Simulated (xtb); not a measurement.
football cage [(HSn)11(Sn)O14(OH)6]2+, five-coordinate site, radical (charge 2, multiplicity 2), GFN2-xTB (xtb 6.7.1). Convergence was not reached.

```
xtb start.xyz --ohess tight --gfn 2 --chrg 2 --uhf 1 --iterations 400

# start.xyz
49

Sn     3.270200    -0.026400     0.000100
Sn     1.668900     2.723000     0.003200
Sn    -1.496200     2.725200    -0.012800
Sn    -3.018000     0.001400     0.001800
Sn    -1.478800    -2.736000    -0.014700
Sn     1.670600    -2.724500     0.003000
O      2.499000     1.372300     1.389200
O      0.110600     2.762100     1.383900
O     -2.288600     1.386900     1.408400
O     -2.289400    -1.385700     1.399000
O      0.086200    -2.761300     1.397800
O      2.495300    -1.375100     1.395700
Sn     1.894300     0.009300     2.861800
Sn    -0.829100     1.580900     2.878400
Sn    -0.816800    -1.590700     2.871700
O      0.098700     0.013200     1.837000
O      0.895100     1.385300     4.077500
O     -1.497800     0.005000     4.085400
O      0.891000    -1.383800     4.081800
O      2.460300     1.388400    -1.382900
O      0.087100     2.757300    -1.397400
O     -2.283300     1.353900    -1.396900
O     -2.283800    -1.364500    -1.409400
O      0.098500    -2.755100    -1.393900
O      2.501200    -1.395200    -1.384200
Sn     1.000400     1.592200    -2.870400
Sn    -1.727700    -0.018100    -2.853400
Sn     1.018400    -1.572400    -2.858800
O      0.102800    -0.007300    -1.836300
O     -0.702600     1.387900    -4.092900
O     -0.700600    -1.379200    -4.076100
O      1.692800    -0.013400    -4.095600
H      2.529500     4.220600     0.023500
H     -2.328800     4.205300    -0.011800
H     -4.763700     0.007300     0.008000
H     -2.329600    -4.211300    -0.009300
H      2.531800    -4.184700     0.030900
H      3.417500    -0.021300     3.724600
H     -1.558500     2.865200     3.705200
H     -1.540600    -2.851000     3.715000
H      1.120300     1.776500     4.926400
H     -1.955900     0.019600     4.924000
H      1.137700    -1.784700     4.943600
H      1.758300     2.873500    -3.737600
H     -3.205900    -0.009000    -3.711700
H      1.757500    -2.864700    -3.731300
H     -0.926700     1.777500    -4.934100
H     -0.926700    -1.761600    -4.927200
H      2.155300    -0.012600    -4.938100
```

The last lines of the output:

```
 398            NaN           NaN        NaN     NaN  100000.0  T
 399            NaN           NaN        NaN     NaN  100000.0  T
 400            NaN           NaN        NaN     NaN  100000.0  T

   *** convergence criteria cannot be satisfied within 400 iterations ***

         #    Occupation            Energy/Eh            Energy/eV
      -------------------------------------------------------------
         1                                NaN                  NaN
       ...           ...                  ...                  ...
        86                                NaN                  NaN
        87                                NaN                  NaN
        88                                NaN                  NaN
        89                                NaN                  NaN
        90                                NaN                  NaN
        91                                NaN                  NaN
        92                                NaN                  NaN (HOMO)
        93                                NaN                  NaN (LUMO)
        94                                NaN                  NaN
        95                                NaN                  NaN
        96                                NaN                  NaN
        97                                NaN                  NaN
       ...                                ...                  ...
       205                                NaN                  NaN
      -------------------------------------------------------------
                  HL-Gap                  NaN Eh               NaN eV
             Fermi-level                  NaN Eh               NaN eV


last geometry written to: xtblast.xyz

########################################################################
[ERROR] Program stopped due to fatal error
-9- Geometry optimization failed
-8- xtb_calculator_singlepoint: Electronic structure method terminated
-7- scf: Self consistent charge iterator did not converge
-6- xtb_geoopt: Trying to recover from failed geometry optimization
-5- xtb_geoopt: Geometry optimization did not converge
-4- optimizer_ancopt: Could not relax/optimize structure
-3- optimizer_relax: SCF not converged, aborting...
-2- xtb_calculator_singlepoint: Electronic structure method terminated
-1- scf: Self consistent charge iterator did not converge
########################################################################
```
